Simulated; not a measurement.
Reaction (substitution at a C–N bond): `N=[C](N)[GeH3]` + H₂S → `N=[C](S)[GeH3]` + NH₃

Calculated with an electronic-structure code (gas phase, PBE0-D4/def2-TZVP geometries, no zero-point term in ΔE). CCSD(T)/CBS adds triple-zeta CCSD(T) − MP2 to the extrapolated MP2 energy (def2 sets, frozen cores). This one scheme is used for every species. DFT in def2-TZVPP. For Ge outer-core shells are correlated without core-valence functions, which leaves a few kJ/mol of doubt a bond. Scalar relativity is left out up to krypton. One conformer a species, not always the lowest.

```tsv
level	ΔE (kJ/mol)	difference from CCSD(T)/CBS
PBE-D4	7.4	3.5
r2SCAN-D4	9.2	5.3
ωB97M-V	13.0	9.1
PBE0	13.9	10.0
HF/def2-TZVPP	23.4	19.5
MP2/def2-TZVPP	4.5	0.6
CCSD/def2-TZVPP	10.9	7.0
CCSD(T)/def2-TZVPP	7.2	3.3
HF/def2-QZVPP	23.3	19.4
SCS-MP2/def2-QZVPP	4.5	0.6
CCSD(T)/CBS	3.9	0
```

Largest T1 diagnostic among the species: 0.013.

The D4 term adds −3.7 kJ/mol with B3LYP and −1.9 kJ/mol with PBE0; it sums over pairs of atoms, weighted by their polarisabilities, and B3LYP, whose exchange is more repulsive, gets the larger term. In def2-TZVPP, CCSD(T) changes the Hartree–Fock value by −16.3 kJ/mol (the triples alone add −3.7 kJ/mol) and MP2 changes it by −18.9 kJ/mol. From PBE to PBE0 (25 % exact exchange), in def2-TZVPP and without D4, ΔE moves by +4.4 kJ/mol.

B3LYP here is the variant with VWN-RPA as its local correlation; programs differ in this.

CCSD(T)/CBS has its own doubt, a few kJ/mol and more with outer-core shells, so smaller differences from it don't rank the levels.

Wall-clock times of runs on species here (3 to 10 atoms): B97M-V/def2-TZVPP single point (2 runs), 0.55 to 1.2 s each on 2 threads; CCSD(T)/def2-TZVPP single point (4 runs), 0.3 s to 2 min each on 2 to 4 threads. They ran on various AMD EPYC and Arm Neoverse processors (where recorded). Some hosts were shared, so the times are rough. The program was a development build.
